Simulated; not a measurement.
Values are calculated unless marked as measured or tabulated.
Task: Excited configurations of Bk3+: one electron is placed in a higher orbital outside [Rn] 5f7. The ground configuration is [Rn] 5f8. Code: a radial shooting solver on a logarithmic mesh with Libxc functionals. Model: scalar-relativistic Kohn-Sham, PBE, spin-polarised, spherical densities, finite nucleus; open shells are filled with parallel spins first (spin-orbit coupling, left out, can overturn this in heavy ions); Fermi nuclear charge, rms radius 5.82 fm (estimated from 0.836 A^(1/3) + 0.57 fm). Excitation = E - E(ground); binding = E(ion) - E, where the ion is the core of charge +4; n* = 4/sqrt(2 binding) in atomic units, and the quantum defect is n - n*.

outer orbital  excitation (eV)  binding (eV)     n*  quantum defect  eigenvalue (eV)  <r> (bohr)
6d                       6.865        30.333  2.679           3.321          -25.614       2.270
6f                      23.142        14.056  3.935           2.065          -11.855       4.399
7p                      14.853        22.345  3.121           3.879          -19.661       3.632
7d                      21.985        15.213  3.783           3.217          -13.439       4.924
7f                      27.907         9.291  4.841           2.159           -8.121       7.601

Estimate the row for 7s.

Result: excitation (eV) 7.511; binding (eV) 29.687; n* 2.708; quantum defect 4.292; eigenvalue (eV) -26.173; <r> (bohr) 2.934. The Delta-SCF ionisation energy is 37.198 eV (NIST Atomic Spectra Database: 36.0 eV, semi-empirical). Self-interaction in the functional shifts the binding energies and quantum defects, so they are the method's values and not measured ones. Open shells are spherical and high-spin; term and fine-structure splittings are not resolved. Spin-orbit splitting is averaged out at the scalar-relativistic level.

Cost: 8 timed runs behind this needed 0.35 to 0.4 s of wall time each (median 0.36 s), on one thread (processor not recorded).
